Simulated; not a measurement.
C₁₂H₁₆Se₂Zr⁻, that is ZrCp2(SeMe)2 with one electron more. Charge -1, multiplicity 2. Geometry PBE-D4/def2-SVP.

```xyz
31

Zr    0.2192    0.2089    0.4731
C     2.0131   -1.1594    1.7103
C     0.9243   -0.9177    2.6054
C     0.8549    0.5004    2.8164
C     1.9005    1.1265    2.0500
C     2.6146    0.0819    1.3773
H     2.3136   -2.1396    1.3180
H     0.2640   -1.6789    3.0388
H     0.1571    1.0184    3.4856
H     2.1435    2.1956    2.0264
H     3.4314    0.2246    0.6614
C    -1.9433    0.5372   -0.7542
C    -1.5394    1.8591   -0.4010
C    -1.5458    1.9610    1.0148
C    -1.9835    0.7036    1.5487
C    -2.2351   -0.1829    0.4584
H    -2.0216    0.1454   -1.7741
H    -1.1951    2.6293   -1.0996
H    -1.2486    2.8430    1.5973
H    -2.1047    0.4613    2.6117
H    -2.5830   -1.2201    0.5303
Se    1.6286    1.4364   -1.5060
C     1.1748    0.4524   -3.1715
H     1.3389   -0.6305   -2.9984
H     1.8201    0.8109   -4.0004
H     0.1137    0.6211   -3.4498
Se    0.3641   -2.2772   -0.7418
C    -1.0205   -2.3772   -2.1487
H    -2.0378   -2.2420   -1.7287
H    -0.9678   -3.3804   -2.6178
H    -0.8500   -1.6112   -2.9318
```

In the def2 sets Zr takes a core potential; there is no spin–orbit coupling. Single mean-field runs in def2-TZVP are fitted with def2-universal-jkfit. At PBE-D4/def2-TZVP, PBE0-D4/def2-TZVP the highest occupied level of the relaxed charge -1 doublet lies above zero (up to 1.06 eV). By energy differences its removal costs 0.64 eV (each at its own geometry, to the charge 0 singlet, at PBE-D4/def2-TZVP); self-interaction error and the lack of diffuse functions both raise the level. No other spin state of charge -1 was run.

**Question.** Estimate the α-spin orbital energies around the gap (eV) with PBE-D4/def2-TZVP, PBE0-D4/def2-TZVP.

**Answer.** 
```csv
orbital,PBE-D4/def2-TZVP,PBE0-D4/def2-TZVP
HOMO−5,-2.54,-3.57
HOMO−4,-1.77,-2.78
HOMO−3,-1.53,-2.52
HOMO−2,-1.10,-2.13
HOMO−1,-0.58,-1.57
HOMO,1.06,0.21
LUMO,2.47,3.14
LUMO+1,2.57,3.28
LUMO+2,2.80,3.50
LUMO+3,2.84,3.67
LUMO+4,3.20,3.88
LUMO+5,3.32,4.08
β HOMO,-0.54,-1.51
β LUMO,1.66,2.54
```

Wall time of the runs with 31 atoms in the input: PBE-D4/def2-TZVP single point, 28 s; PBE0-D4/def2-TZVP single point, 30 s. They ran on one NVIDIA H100 GPU, with 2 threads of AMD EPYC 7R13. Launch command: `dft run in.yaml --threads 2 --pin off --events-out ev --progress --plain --max-ram 32768MiB --backend cuda --devices 0, --max-vram 18GiB`. The times give a sense of scale, and aren't a controlled comparison. The hosts and some GPUs were shared, and the program was a development build.
